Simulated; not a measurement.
`F[SiH2][CH2][GeH3]` + H–F → `F[SiH2]F` + `[CH3][GeH3]` at 500 K and 1 bar (ligand exchange at the Si–C bond).

Calculated with an electronic-structure code (gas phase, PBE0-D4/def2-TZVP geometries, no zero-point term in ΔE). CCSD(T)/CBS is the MP2 limit (def2-TZVPP, def2-QZVPP) plus CCSD(T) − MP2 in def2-TZVPP, frozen cores. This one scheme is used for every species. For Ge outer-core shells are correlated without core-valence functions, which leaves a few kJ/mol of doubt a bond. Scalar relativity is left out up to krypton. One conformer a species, not always the lowest.

```csv
species,CCSD(T)/CBS energy (Eh),H − E (kJ/mol),S (J/(mol·K))
`F[SiH2][CH2][GeH3]`,-2507.31330,233.0,429.8
H–F,-100.39570,39.4,188.7
`F[SiH2]F`,-489.99391,85.3,295.3
`[CH3][GeH3]`,-2117.76728,187.1,312.2
```

H − E and S are ideal-gas, rigid-rotor, harmonic terms from PBE0-D4/def2-TZVP, for one conformer and one mirror image of each species. 1 Eh = 2625.50 kJ/mol, R = 8.31446 J/(mol·K).

Problem. By hand: ΔE, ΔH, ΔS and ΔG.

Solution. ΔE = (-489.99391) + (-2117.76728) − (-2507.31330) − (-100.39570) = -0.05219 Eh = -137.0 kJ/mol. Δ(H − E) = 85.3 + 187.1 − 233.0 − 39.4 = 0.0, so ΔH = -137.0 kJ/mol. ΔS = 295.3 + 312.2 − 429.8 − 188.7 = -11.0 J/(mol·K). ΔG = -137.0 − 500 × (-11.0)/1000 = -131.5 kJ/mol.

Problem. By hand: the equilibrium constant, and the temperature at which ΔG would vanish if ΔH and ΔS stayed fixed.

Solution. log₁₀ K = −ΔG/(RT ln 10) = 13.7. ΔG = 0 at ΔH/ΔS = 12455 K, far beyond where these terms or the molecules hold.

The number of gas molecules stays the same, so ΔS is small and ΔH decides. A doubt of 5 kJ/mol in ΔE shifts log₁₀ K by 0.5 here. Other conformers and mirror images would add mixing entropy, several J/(mol·K) or more a flexible species. Modes under 60 cm⁻¹, often nearly free rotors, make the harmonic entropy too high. These are equilibria of isolated gas molecules and say nothing of rates. Largest T1 diagnostic: 0.012 (customary marks: 0.02 for closed shells, 0.045 for open ones).

Wall times of runs on species here (2 to 11 atoms): PBE0-D4/def2-TZVPP single point (4 runs), 0.15 to 2.8 s each; CCSD(T)/def2-QZVPP single point (2 runs), 0.75 to 11 s each; PBE0-D4/def2-TZVP relaxation (4 runs), 0.76 to 17 s each; CCSD(T)/def2-TZVPP single point (4 runs), 0.25 s to 1.8 min each; MP2/def2-QZVPP single point (2 runs), 18 to 21 s each; PBE0-D4/def2-TZVP vibrational analysis (4 runs), 1.2 s to 2.2 min each. They ran on 2 to 4 threads of Arm Neoverse V2 (where recorded). Some hosts were shared, so the times are rough. The program was a development build.
